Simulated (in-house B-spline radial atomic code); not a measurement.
Configurations of the hassium ion Hs³⁺, with energies counted from [Rn] 5f14 6d4 7s1. All numbers are computed (Dirac-Hartree-Fock, average of configuration; Fermi nucleus of rms radius 5.96664 fm) with an all-electron radial atomic-structure program (B-spline basis), not measured. Energies include first-order Breit, QED and recoil terms.

Occupations are held fixed; configurations that lie above the ionisation limit could autoionise.

```tsv
configuration	E - E(ref) (eV)	highest orbital	its <r> (bohr)
[Rn] 5f14 6d4 8s1	18.816	8s1/2	4.855
[Rn] 5f14 5g1 6d4	27.311	5g7/2	6.805
[Rn] 5f13 6d4 7s2	45.22	7s1/2	2.362
[Rn] 5f13 6d4 6g1 7s1	76.501	6g7/2	10.83
[Xe] 4f14 5d10 5f14 6s2 6p5 6d4 7s1 7f1	81.591	7f7/2	7.307
```

Order these further configurations by energy, lowest first.
A. [Rn] 5f13 6d4 7s1 11p1
B. [Xe] 4f14 5d10 5f14 6s2 6p5 6d4 7s1 11f1
C. [Rn] 5f14 6d3 7s1 10g1
D. [Rn] 5f14 6d3 7s1 10p1
E. [Rn] 5f13 5g1 6d4 7s1

D (32.439 eV), C (36.294 eV), E (73.839 eV), A (78.138 eV), B (88.06 eV).

Timing: 11 timed runs behind this took 2 to 7.8 s of wall time each (median 2.5 s), on one thread (processor not recorded).
